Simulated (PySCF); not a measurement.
Stretching ThS

Set-up: basis Th ANO-RCC-VDZP, S ANO-RCC-VDZP; spin-free X2C with a Gaussian nucleus; PySCF 2.14. Energies in eV from Th (6d2 7s2) + S in their ground configurations at the same level. State: singlet, about 0.2 electrons in the 5f shell (Mulliken).

```csv
R (Å),CAM-B3LYP
2.131,-5.209
2.226,-5.859
2.297,-6.093
2.368,-6.161
2.439,-6.103
2.534,-5.876
2.652,-5.430
2.794,-4.756
```

Put a parabola through the three lowest points of the CAM-B3LYP curve and estimate Re, k and ωe (reduced mass 28.1 u; 1 eV/Å² = 0.16022 mdyn/Å; ωe = 1302.8·√(k/μ) cm⁻¹).

Through R = 2.297, 2.368, 2.439 Å the second-order coefficient is 12.5 eV/Å², so Re ≈ 2.371 Å, k ≈ 4.00 mdyn/Å and ωe ≈ 492 cm⁻¹. A polynomial fit of higher order to the unrounded CAM-B3LYP energies gives Re = 2.368 Å, k = 4.04 mdyn/Å, ωe = 494 cm⁻¹; anharmonicity and rounding make the difference.

The higher-order fit for each curve: CAM-B3LYP: Re = 2.368 Å, ωe = 494 cm⁻¹, De = 6.16 eV.

Spin–orbit coupling is left out, which matters for elements this heavy, above all for dissociation energies.
